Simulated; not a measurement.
H6NPSi2 (`[SiH3]N1[SiH2]P1`). Charge 0, multiplicity 1.

```xyz
10

Si   -0.256   -1.518    0.593
N    -0.237    0.135    0.135
Si   -0.130    1.312   -1.098
P     0.191    1.609    1.041
H    -0.955   -1.666    1.896
H    -0.968   -2.286   -0.462
H     1.119   -2.072    0.742
H    -1.391    1.727   -1.751
H     1.003    1.219   -2.048
H     1.623    1.540    0.951
```

(1) List the harmonic frequencies (cm⁻¹, unscaled) at PBE0-D4/def2-TZVP. (Best estimate.)

(2) Is this a minimum?

(3) Give the ideal-gas thermochemistry at 298.15 K and 1 bar (rigid rotor, harmonic oscillator; point group C1, symmetry number 1).

Results:

(1) Computed: 63, 93, 142, 406, 473, 553, 591, 634, 682, 700, 709, 771, 917, 930, 951, 964, 978, 1148, 2200, 2221, 2227, 2240, 2259, 2286.

(2) Yes, all 24 modes are real.

(3) Zero-point energy 150.4 kJ/mol; H(298) − E = 170.6 kJ/mol; entropy 345.4 J/(mol·K), of which translation 167.2, rotation 113.0, vibration 65.2; G(298) − E = 67.6 kJ/mol. Modes under 100 cm⁻¹ are hindered rotations or soft bends, so the harmonic entropy is rough.

Wall times of runs on this molecule (10 atoms): PBE0-D4/def2-TZVP relaxation, 31 s; PBE0-D4/def2-TZVP vibrational analysis, 3.1 min. They ran on 2 threads of Intel Xeon Platinum 8375C. The hosts were shared, and the program was a development build.
